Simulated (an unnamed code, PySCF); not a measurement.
C2H8GeO3Si (SMILES O[Si](O)(O)/C=[CH]/[GeH3]), singlet, at a GFN2-xTB geometry, with bond 11-5 at 1.8 times its length. Base run: PySCF with CASSCF(4,6)/STO-3G.

Here is a job for PySCF.
```python
from pyscf import gto, scf, mcscf
import numpy

mol = gto.M(
    atom='''
Si   -2.03218699   -0.24705398   -0.04561654
O    -2.66925929   -1.67491154    0.40288073
O    -2.75295458    0.20564173   -1.43321717
O    -2.37847999    0.85912184    1.09488593
C    -0.16269570   -0.39760395   -0.27599799
C     0.74128905    0.41492208    0.26367403
Ge    2.66012002    0.25466425    0.01034817
H    -2.90085921   -2.30888042   -0.26861603
H    -2.72461222    1.12107312   -1.69390056
H    -2.33218614    0.60452512    2.01122682
H     0.49141242   -1.85179954   -1.40436210
H     0.39957740    1.23005998    0.89129977
H     3.38122648    0.06174370    1.30894398
H     3.24721029    1.48727209   -0.60579529
H     2.98971344   -0.90352881   -0.87525371
''',
    basis='sto-3g',
    verbose=4,
)

mf = scf.RHF(mol)
mf.kernel()
mc = mcscf.CASSCF(mf, 6, 4)
mc.fix_spin_(ss=0.0)
mc.kernel()
occ = numpy.linalg.eigvalsh(mc.fcisolver.make_rdm1(mc.ci, mc.ncas, mc.nelecas))[::-1]
ss = mc.fcisolver.spin_square(mc.ci, mc.ncas, mc.nelecas)[0]
print('natural occupations', occ.round(4), ' <S^2>', round(ss, 4))
```

Programs used: unnamed code, PySCF; a row that names a program was run with it.

Variants of this job, named by their change:

| change | ΔE vs base (mEh) | natural occupations | <S^2> of the state |
|---|---|---|---|
| base | 0.000 | 1.88 1.73 0.27 0.12 0.00 0.00 | 0.00 |
| active space = 6 electrons, 7 orbitals | (withheld) | (withheld) | 0.00 |
| orbitals = fixed (CASCI) | (withheld) | 1.93 1.85 0.15 0.07 0.00 0.00 | 0.00 |
| fix_spin_ = off | 0.000 | 1.88 1.73 0.27 0.12 0.00 0.00 | 0.00 |
| code = unnamed; correction = SC-NEVPT2, all electrons | -242.2 | - | - |
| start = MP2 natural orbitals | 0.000 | 1.88 1.73 0.27 0.12 0.00 0.00 | 0.00 |
| active space = 4 electrons, 5 orbitals | 0.242 | 1.88 1.73 0.27 0.12 0.00 | 0.00 |
| active space = 8 electrons, 6 orbitals | -2.711 | 2.00 2.00 1.88 1.73 0.27 0.12 | 0.00 |
| state_average = 2 states | (withheld) | - | - |
| orbitals = fixed (CASCI); correction = SC-NEVPT2 | -241.5 | 1.93 1.85 0.15 0.07 0.00 0.00 | 0.00 |
| conv_tol = 1e-5 | 0.003 | 1.88 1.73 0.27 0.12 0.00 0.00 | 0.00 |

Task: Fill in the missing entries.

Result: 
- active space = 6 electrons, 7 orbitals, ΔE vs base (mEh): -26.866
- active space = 6 electrons, 7 orbitals, natural occupations: 1.98 1.89 1.73 0.27 0.11 0.02 0.00
- orbitals = fixed (CASCI), ΔE vs base (mEh): 61.443
- state_average = 2 states, ΔE vs base (mEh): 1.480

Active orbitals are taken around the Fermi level unless the row says otherwise; CASSCF can end in different local minima, and two programs can end on different orbitals. State-averaged rows give the lowest state.
